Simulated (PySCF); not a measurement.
Two species compared at the same levels of theory.

First species: Tetramethylene sulfoxide, C₄H₈OS.
Bonds: O1–S2 (double), S2–C3, C3–C4, C4–C5, C5–C6, S2–C6. Hydrogens: H7, H8 on C3; H9, H10 on C4; H11, H12 on C5; H13, H14 on C6.

Second species: Hf(C5H4Me)Cl3, C6H7Cl3Hf (singlet state).
Cartesian coordinates in Å at the PBE0-D3(BJ)/def2-SVP level; atoms count from 1:
```xyz
17
C6H7Cl3Hf angstrom
Hf    -0.2706   -0.5002   -1.4992
C      0.3391    0.5359    0.6919
C      1.2078    1.7525    0.7087
C     -1.0806    0.5093    0.6226
C     -1.5088   -0.8412    0.6237
C     -0.3568   -1.6626    0.6986
C      0.7775   -0.8163    0.7383
H      2.1755    1.5576    0.2255
H      1.4041    2.0688    1.7457
H      0.7275    2.5931    0.1881
H     -1.7270    1.3837    0.5581
H     -2.5393   -1.1892    0.5554
H     -0.3473   -2.7520    0.7011
H      1.8172   -1.1392    0.7812
Cl     1.9519   -0.4915   -2.2957
Cl    -1.2948    1.3694   -2.5092
Cl    -1.3038   -2.3788   -2.4746
```

Levels: B3LYP/def2-SVPD for HOMO energy, LUMO energy, HOMO–LUMO gap and static isotropic polarisability; TDDFT B3LYP/def2-SVPD for lowest singlet excitation; TDA B3LYP/def2-SVPD for lowest triplet excitation (Tamm–Dancoff). Geometries: PBE0-D3(BJ)/def2-SVP. Each species is one conformer at its optimised geometry, gas phase (atoms past krypton carry core potentials, spin–orbit coupling is left out); the electronic structure was computed with PySCF and density fitting.

Values for the first species:

```
HOMO energy                              : -6.42 eV
LUMO energy                              : 0.05 eV
HOMO–LUMO gap                            : 6.47 eV
Lowest singlet excitation                : 5.49 eV
Lowest triplet excitation (Tamm–Dancoff) : 4.87 eV
Static isotropic polarisability          : 71.0 au
```

(1) Estimate the same properties for the second species, and the change in each.

Answers

(1) 
| property | first | second | second less first |
| --- | --- | --- | --- |
| HOMO energy | -6.42 eV | -7.53 eV | -1.11 eV |
| LUMO energy | 0.05 eV | -1.96 eV | -2.01 eV |
| HOMO–LUMO gap | 6.47 eV | 5.57 eV | -0.90 eV |
| lowest singlet excitation | 5.49 eV | 4.56 eV | -0.93 eV |
| lowest triplet excitation (Tamm–Dancoff) | 4.87 eV | 4.20 eV | -0.67 eV |
| static isotropic polarisability | 71.0 au | 143.0 au | +72.0 au |

On the first: S1 lies 0.98 eV below the HOMO–LUMO gap; its leading configuration is HOMO→LUMO, weight 0.69. The polarisability is 10.53 Å³ as a volume (1 au = 0.148185 Å³), or 1.27 au for each of the 56 electrons.

On the second: In wavenumbers S1 is 36800 cm⁻¹ (1 eV = 8065.54 cm⁻¹). S1 lies 1.01 eV below the HOMO–LUMO gap. Atoms past krypton carry effective core potentials; spin–orbit coupling is left out.

Of two timed runs behind this (TDDFT B3LYP/def2-SVPD; inputs of 14 to 17 atoms), the shorter needed 1.7 min of wall time and the longer 3.4 min, on one thread of Arm Neoverse N1 (where recorded). Some hosts were shared with other jobs.
